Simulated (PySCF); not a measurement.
# No⁹⁸⁺: ionisation energy

No⁹⁸⁺ [He] 2s2 → No⁹⁹⁺ [He] 2s1 [2s1/2^1, M_J = 1/2], as a difference of total energies. All numbers are calculated (PySCF 2.14, the two-component X2C-1e Hamiltonian, in an uncontracted even-tempered set (16 s from 110 bohr⁻², ratio 2.4; 14 p from 140 bohr⁻², ratio 2.4; 5 d from 450 bohr⁻², ratio 2.6; 4 f from 670 bohr⁻², ratio 2.6)). Correlated levels: nothing frozen; the 26 highest virtual spinors dropped. "Screened" scales the spin-orbit matrix elements by Boettger's factors to mimic the two-electron term; Breit and QED terms are absent.

| method | ionisation energy (eV) |
| --- | --- |
| GMP2 (spin-free) | 42158.4 |
| GHF (screened spin-orbit) | 42155.0 |
| GMP2 (screened spin-orbit) | 42162.1 |

Question: How much does correlation contribute at GMP2 (screened spin-orbit)?

Answer: 42162.1 − (42155.0) = 7.1 eV, measured against GHF (screened spin-orbit).

For this ion Breit and QED terms and the two-electron picture change, all absent here, outweigh the correlation shift from GHF to GMP2.

For comparison: 42100 ± 500 eV (theoretical estimate listed by NIST; NIST Atomic Spectra Database, ionization energies).
